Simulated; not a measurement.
A set of 12 reactions (ligand exchange), with CCSD(T)/CBS values in kJ/mol:

```
                                                                                            reaction      ΔE
                                                           `CB(Cl)N=C=O` + H–F → `O=C=NB(F)Cl` + CH₄  -124.0
                             `[AlH2][SiH]([SiH3])O[SiH3]` + NH₃ → `N[SiH]([SiH3])O[SiH3]` + `[AlH3]`   -62.7
                                               `OB[SiH2][SiH2]F` + `OCF` → `FCO[SiH2]F` + `OB[SiH3]`  -100.6
           `N[SiH2][SiH](F)[SiH3]` + `[NH2][GeH2][NH2]` → `N[SiH2][NH][GeH2][NH2]` + `F[SiH2][SiH3]`   -86.8
                                             `[OH][In]([OH])[OH]` + H₂S → `[OH][In]([OH])[SH]` + H₂O   -68.0
                                                  `O[CH2][SnH2][OH]` + H–F → `[OH][SnH2][F]` + CH₃OH   -90.7
`C[SiH2][S][Ti]([Cl])([Cl])[Cl]` + `N[PH][AlH2]` → `C[SiH2]N[PH][AlH2]` + `[SH][Ti]([Cl])([Cl])[Cl]`    27.2
                                         `[NH2][In]([NH2])[OH]` + HBr → `[NH2][In]([NH2])[Br]` + H₂O  -117.2
                                             `CO[SiH](O)O[SiH3]` + HBr → `O[SiH](Br)O[SiH3]` + CH₃OH    11.3
                           `[CH3][Al]([CH3])[S]B(O)O` + `OBCl` → `[CH3][Al]([CH3])[O]BCl` + `OB(O)S`   -43.1
                                            `C[CH2][Al]([F])[F]` + HBr → `C[CH2][Al]([F])[Br]` + H–F    18.1
                                 `[Cl][Sn]([Cl])([Cl])[Cl]` + HBr → `[Cl][Sn]([Cl])([Cl])[Br]` + HCl   -17.7
```

Isolated molecules relaxed with PBE0-D4/def2-TZVP; ΔE leaves out vibrations. CBS: MP2 limit from def2 TZ/QZ plus the TZ coupled-cluster correction, frozen cores. This one scheme is used for every species. DFT in def2-TZVPP. B3LYP here is the variant with VWN-RPA as its local correlation; programs differ in this. Elements past krypton have def2 core potentials. For Br, Ge, In, Sn, Ti outer-core shells are correlated without core-valence functions, which leaves a few kJ/mol of doubt a bond. Scalar relativity is left out up to krypton. One conformer a species, not always the lowest. Close contacts that the SMILES don't draw, and that count in the energies: Cl···Al 2.55 Å in `[CH3][Al]([CH3])[O]BCl`.

Give the mean, mean absolute and largest difference (level minus CCSD(T)/CBS, kJ/mol) for: r2SCAN-D4, B3LYP-D4, ωB97M-V, B2PLYP, r2SCAN, PBE0, B3LYP, MP2/def2-TZVPP, SCS-MP2/def2-TZVPP, CCSD/def2-TZVPP, CCSD(T)/def2-TZVPP, MP2/def2-QZVPP, SCS-MP2/def2-QZVPP, CCSD/CBS(def2). (Best estimate.)

The calculation gave: 
```tsv
level	mean	mean absolute	largest
r2SCAN-D4	0.2	4.8	-13.2
B3LYP-D4	-0.1	4.5	-11.2
ωB97M-V	-2.1	3.7	-9.2
B2PLYP	-1.5	5.7	-12.8
r2SCAN	0.0	5.1	-14.4
PBE0	2.3	7.2	17.4
B3LYP	-1.0	7.3	-17.3
MP2/def2-TZVPP	-1.6	3.5	-9.9
SCS-MP2/def2-TZVPP	-2.5	6.0	-13.4
CCSD/def2-TZVPP	-0.9	4.3	-9.5
CCSD(T)/def2-TZVPP	0.6	3.1	6.6
MP2/def2-QZVPP	-2.0	3.6	-9.1
SCS-MP2/def2-QZVPP	-2.9	5.1	-13.1
CCSD/CBS(def2)	-1.6	2.0	-5.1
```

The largest T1 diagnostic in the set is 0.026, for `[SH][Ti]([Cl])([Cl])[Cl]` (customary mark 0.02).

CCSD(T)/CBS is a level of theory with its own doubt, and the functionals carry their triple-zeta basis error, so these figures describe this set and don't rank the functionals.

Wall-clock times of runs on species here (2 to 15 atoms): PBE0-D4/def2-TZVPP single point (41 runs), 0.15 to 11 s each on 2 to 4 threads, plus one NVIDIA H100 GPU for 6 of the runs; r2SCAN-D4/def2-TZVPP single point (41 runs), 0.45 to 16 s each on 2 to 4 threads, plus one NVIDIA H100 GPU for 6 of the runs; wB97M-V/def2-TZVPP single point (41 runs), 0.55 to 34 s each on 2 to 4 threads, plus one NVIDIA H100 GPU for 6 of the runs; CCSD(T)/def2-QZVPP single point (12 runs), 0.75 s to 4.8 min each on 2 threads, plus one NVIDIA H100 GPU for 2 of the runs; CCSD(T)/def2-TZVPP single point (41 runs), 0.25 s to 17 min each on 2 to 4 threads, plus one NVIDIA H100 GPU for 8 of the runs; PBE0-D4/def2-TZVP vibrational analysis (32 runs), 0.8 s to 7.2 min each on 2 to 4 threads, plus one NVIDIA H100 GPU for one of the runs. They ran on various AMD EPYC, Arm Neoverse and Intel Xeon processors (where recorded). Some hosts and some GPUs were shared, and the program was a development build.
